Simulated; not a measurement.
Reactions of C2H6BFSi (`BC=C(F)[SiH3]`).

Program: an electronic-structure code. Geometries: PBE0-D4/def2-TZVP. ΔE: electronic, gas phase. CBS: MP2 limit from def2 TZ/QZ plus the TZ coupled-cluster correction, frozen cores. This one scheme is used for every species, atoms too. Double bonds are as drawn, so ΔE can hold a change between cis and trans. DFT in def2-TZVPP. Open shells (•) are unrestricted, without spin–orbit coupling. Spin–orbit coupling would lower the free atoms: a little for B, C, F, Si. One conformer a species, not always the lowest.

| reaction | CCSD(T)/CBS(def2) (kJ/mol) |
| --- | --- |
| `B/C=C(\F)[SiH3]` + HCl → `B/C=C(\F)Cl` + SiH₄ | 46 |
| `B/C=C(\F)[SiH3]` → `B[SiH](F)C=C` | -163 |
| `B/C=C(\F)[SiH3]` → `FB1CC1[SiH3]` | -164 |
| `B/C=C(\F)[SiH3]` + `[CH3][Al]([CH3])[NH2]` → `B[NH][Al]([CH3])[CH3]` + `C=C(F)[SiH3]` | -105 |
| `B/C=C(\F)[SiH3]` + H₂O → `B/C=C(/O)F` + SiH₄ | 16 |
| `B/C=C(\F)[SiH3]` → B• + 2 C• + F• + 6 H• + Si• | 3999 |
| `B/C=C(\F)[SiH3]` → `CC1[SiH2]B1F` | ? |
| `B/C=C(\F)[SiH3]` + CH₄ → `C/C=C(\F)[SiH3]` + BH₃ | 69 |
| `B/C=C(\F)[SiH3]` + `CNC(C)F` → `BNC(C)F` + `C/C=C(\F)[SiH3]` | ? |
| `B/C=C(\F)[SiH3]` + H₂ → `C=C(F)[SiH3]` + BH₃ | ? |

Question: Fill in the missing values. (Estimate.)

Answer: Computed: `B/C=C(\F)[SiH3]` → `CC1[SiH2]B1F`: -121.6 kJ/mol; `B/C=C(\F)[SiH3]` + `CNC(C)F` → `BNC(C)F` + `C/C=C(\F)[SiH3]`: -154.9 kJ/mol; `B/C=C(\F)[SiH3]` + H₂ → `C=C(F)[SiH3]` + BH₃: +13.4 kJ/mol.

Largest T1 diagnostic: 0.014, for B•.

Wall times of runs on species here (2 to 14 atoms): PBE0-D4/def2-TZVPP single point (18 runs), 0.05 to 11 s each; PBE0-D4/def2-TZVP relaxation (18 runs), 0.15 s to 2.1 min each; PBE0-D4/def2-TZVP vibrational analysis (12 runs), 0.15 s to 5.3 min each; CCSD(T)/def2-TZVPP single point (18 runs), 0.1 s to 4.2 min each. They ran on 2 to 4 threads of various AMD EPYC, Arm Neoverse and Intel Xeon processors (where recorded). Some hosts were shared, and the program was a development build.
